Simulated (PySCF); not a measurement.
C10H8, SMILES `C=C1C=c2ccccc2=C1`, neutral singlet in the gas phase. 

Z-matrix (Å, degrees):
```
C
C 1 1.3815
H 2 1.0970 1 127.64
C 1 1.4392 2 132.20 3 0.01
C 4 1.3745 1 119.19 2 -179.99
H 4 1.1008 5 120.98 1 -180.00
H 5 1.1009 4 119.88 6 0.00
C 5 1.4517 7 118.43 4 -180.00
C 8 1.3745 5 121.69 7 180.00
H 9 1.1008 8 120.98 5 -180.00
H 8 1.1009 9 119.88 10 0.00
C 9 1.4392 10 119.83 8 179.99
C 12 1.3815 9 132.20 10 0.00
H 13 1.0970 12 127.64 9 -0.01
C 2 1.4712 3 125.05 1 180.00
C 15 1.3612 2 126.00 3 0.00
H 16 1.1015 15 121.25 2 -180.00
H 16 1.1015 17 117.49 15 -179.99
```
Charge 0, spin multiplicity 1.

All levels are single points at this geometry (PBE-D3(BJ)/def2-SVP); Pople sets use spherical d functions. Orbital energies aren't observables, and empty levels follow the basis.

HF/STO-3G in PySCF gives dipole (D) = 1.05.

### Question
Estimate the dipole (D) from each of these levels: PBE-D3(BJ)/def2-TZVP in PySCF; B3LYP/3-21G in PySCF; B3LYP/6-311+G** in PySCF; B3LYP/6-31G* in PySCF; HF/6-31G* in PySCF.

### Answer

| level | dipole (D) |
|---|---|
| PBE-D3(BJ)/def2-TZVP in PySCF | 0.85 |
| B3LYP/3-21G in PySCF | 1.02 |
| B3LYP/6-311+G** in PySCF | 0.89 |
| B3LYP/6-31G* in PySCF | 0.84 |
| HF/6-31G* in PySCF | 0.80 |
